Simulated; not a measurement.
Conformers of C₁₀H₁₈ (`C1CC[C@H]2CCCC[C@H]2C1`), each relaxed with PBE0-D4/def2-TZVP. CBS adds the triple-zeta coupled-cluster correction to the MP2 limit.

Not all of them had a frequency check.

Conformer A:

Z-matrix (Å, degrees):
```
C
C 1 1.532
C 1 1.520 2 110.7
H 1 1.093 2 110.0 3 122.5
H 1 1.095 2 110.1 3 -121.1
C 2 1.537 1 112.1 3 35.7
H 2 1.094 1 109.3 3 157.8
H 2 1.094 1 109.5 3 -86.2
C 3 1.540 1 112.4 2 -61.9
H 3 1.094 1 110.9 2 174.3
H 3 1.097 1 108.3 2 58.4
C 6 1.524 2 110.3 1 26.4
H 6 1.094 2 110.3 1 148.6
H 6 1.095 2 110.1 1 -94.8
C 9 1.527 3 109.9 1 146.1
H 9 1.098 3 108.8 1 -96.4
C 12 1.526 6 114.6 2 165.7
H 12 1.097 6 106.5 2 48.5
C 15 1.519 9 113.5 3 -174.6
H 15 1.098 9 108.8 3 -53.7
H 15 1.095 9 108.9 3 61.3
C 17 1.521 12 113.8 6 75.6
H 17 1.097 12 108.5 6 -164.1
H 17 1.095 12 109.3 6 -48.6
H 19 1.094 15 110.2 9 179.1
H 19 1.098 15 109.8 9 -63.8
H 22 1.094 17 109.9 12 178.4
H 22 1.097 17 110.2 12 -64.6
```

Conformer B:

Z-matrix (Å, degrees):
```
C
C 1 1.536
C 1 1.528 2 111.9
H 1 1.094 2 109.6 3 121.9
H 1 1.094 2 110.1 3 -121.7
C 2 1.519 1 111.1 3 23.1
H 2 1.096 1 109.9 3 -96.7
H 2 1.093 1 110.4 3 146.6
C 3 1.525 1 111.7 2 37.9
H 3 1.095 1 110.0 2 160.0
H 3 1.094 1 109.7 2 -83.9
C 6 1.529 2 110.9 1 -65.1
H 6 1.097 2 109.6 1 56.7
H 6 1.094 2 110.9 1 173.4
C 9 1.524 3 112.4 1 173.7
H 9 1.097 3 106.6 1 56.0
C 12 1.533 6 111.3 2 166.9
H 12 1.096 6 106.8 2 -75.8
C 15 1.530 9 112.7 3 64.2
H 15 1.095 9 108.5 3 -174.5
H 15 1.095 9 110.0 3 -58.9
C 17 1.521 12 111.8 6 -85.9
H 17 1.095 12 109.2 6 36.7
H 17 1.095 12 110.1 6 152.8
H 19 1.094 15 110.0 9 -84.0
H 19 1.094 15 108.8 9 160.4
H 22 1.095 17 108.9 12 58.6
H 22 1.093 17 110.5 12 174.3
```

(1) Which is lowest in electronic energy at CCSD(T)/CBS (frozen core, def2 sets), and by how much? (An estimate is asked.)

(2) Give the energies relative to A (kJ/mol) with r2SCAN-D4/def2-TZVPP, PBE0-D4/def2-TZVPP, B3LYP-D4/def2-TZVPP, B2PLYP/def2-TZVPP, r2SCAN/def2-TZVPP, MP2/def2-QZVPP, SCS-MP2/def2-QZVPP. (Estimate.)

Answers

(1) The program gave: A; B lies 15.1 kJ/mol higher.

(2) Computed: 
```csv
level,B
r2SCAN-D4/def2-TZVPP,16.5
PBE0-D4/def2-TZVPP,16.0
B3LYP-D4/def2-TZVPP,15.8
B2PLYP/def2-TZVPP,16.9
r2SCAN/def2-TZVPP,16.9
MP2/def2-QZVPP,15.3
SCS-MP2/def2-QZVPP,15.4
```

B3LYP here is the variant with VWN-RPA as its local correlation; programs differ in this.

Wall times of runs on species here (28 atoms): PBE0-D4/def2-TZVPP single point (2 runs), 6 to 7 s each; r2SCAN-D4/def2-TZVPP single point (2 runs), 7.5 to 9.5 s each; B3LYP-D4/def2-TZVPP single point (2 runs), 7 to 11 s each; MP2/def2-QZVPP single point (2 runs), 28 to 35 s each; PBE0-D4/def2-TZVP relaxation (2 runs), 23 to 51 s each; CCSD(T)/def2-TZVPP single point (2 runs), 2.8 min each. They ran on one NVIDIA H100 GPU, with 4 threads of AMD EPYC 7R13. The hosts and some GPUs were shared with other jobs. The program was a development build.
